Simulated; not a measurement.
Species: Ca I. Configuration: [Ne] 3s2 3p5 4s2 3d1 (not the ground configuration).

All-electron calculation, scalar-relativistic Kohn-Sham, PBE, spin-polarised, spherical densities, finite nucleus; open shells are filled with parallel spins first; Fermi nuclear charge, rms radius 3.4776 fm. Program: a radial shooting solver on a logarithmic mesh with Libxc functionals.

Energy parts (eV):
| part | energy |
|---|---|
| total | -18486.911 |
| kinetic | 18612.774 |
| electron-nucleus | -43860.387 |
| Hartree | 7735.918 |
| exchange-correlation | -975.216 |

Orbitals (lengths in bohr, moments of r in powers of bohr; <r^-3> diverges for s and p1/2; r(max) is where P^2 peaks; r(90%) holds 90 % of the orbital's charge):
| orbital | occ. | eigenvalue (eV) | <r^-3> | <r^2> | r(max) | r(90%) |
|---|---|---|---|---|---|---|
| 1s up | 1 | -3954.791 | - | 0.007943 | 0.05028 | 0.137 |
| 1s down | 1 | -3954.509 | - | 0.007942 | 0.05028 | 0.137 |
| 2s up | 1 | -418.2622 | - | 0.1571 | 0.2997 | 0.567 |
| 2s down | 1 | -417.8389 | - | 0.1568 | 0.2998 | 0.567 |
| 2p up | 3 | -338.8369 | 187.4 | 0.1327 | 0.2464 | 0.540 |
| 2p down | 3 | -338.3405 | 187.4 | 0.1325 | 0.2465 | 0.540 |
| 3s up | 1 | -50.2408 | - | 1.510 | 0.9892 | 1.71 |
| 3s down | 1 | -48.1102 | - | 1.521 | 0.9892 | 1.72 |
| 3p up | 3 | -30.9599 | 20.29 | 1.834 | 1.040 | 1.92 |
| 3p down | 2 | -28.9139 | 20.10 | 1.867 | 1.041 | 1.94 |
| 4s up | 1 | -4.1772 | - | 16.67 | 3.218 | 5.70 |
| 3d up | 1 | -3.8484 | 1.117 | 4.849 | 1.196 | 3.37 |
| 4s down | 1 | -3.8264 | - | 17.93 | 3.338 | 5.92 |
| 3d down | 0 | -2.4119 | 0.9694 | 6.555 | 1.224 | 3.98 |
| 4p up | 0 | -1.5499 | 1.068 | 30.27 | 4.112 | 7.82 |
| 4p down | 0 | -1.3892 | 0.9368 | 33.23 | 4.264 | 8.21 |

The highest occupied level is 4s down at -3.826 eV. Summed over all electrons, <r^2> = 52.84 bohr^2, which gives a Langevin (diamagnetic) susceptibility term of -41.8 x 10^-6 cm^3/mol. Spin moment in Bohr magnetons: 2. The electron density at the nucleus is 6196 e/bohr^3 (large components only). The density falls to 0.001 e/bohr^3 at r = 5.06 bohr. The spin density at the nucleus is 0.0763 e/bohr^3 (1s -0.2500, 2s -0.0675, 3s 0.1070, 4s 0.2867).

Time and hardware: the calculation behind this needed 0.16 s of wall time on one thread (processor not recorded).
